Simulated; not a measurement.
C2H6BSi, SMILES `C=C[B-][SiH3]` (lower triplet) (charge -1, multiplicity 3). This triplet lies 0.26 eV below the relaxed singlet at the level frozen-core SC-NEVPT2@CASSCF(2e,2o)/aug-cc-pVTZ.

Cartesian coordinates (Å):
SMILES: C=C[B-][SiH3]
```xyz
10

C      2.3901    -0.1291     0.0351
C      1.0936     0.3050     0.1532
B     -0.1394    -0.4623     0.5139
Si    -2.0428    -0.1740     0.7595
H      3.2033     0.5425    -0.2324
H      2.6509    -1.1707     0.2063
H      0.9609     1.3776    -0.0523
H     -2.5774    -0.5225     2.1296
H     -2.5976     1.2305     0.5542
H     -2.9417    -0.9970    -0.1345
```
Charge -1, spin multiplicity 3.

**Question.** Give the natural occupations of the active orbitals, the CASSCF energy and the corrected energy for frozen-core SC-NEVPT2@CASSCF(6e,6o)/aug-cc-pVTZ // PBE0-D3(BJ)/def2-TZVPD.

**Answer.** 
```json
{
  "natural_occupations": "1.98, 1.93, 1.00, 1.00, 0.07, 0.02",
  "CASSCF energy": "-392.8487 Ha",
  "corrected_energy": "-393.3476 Ha"
}
```
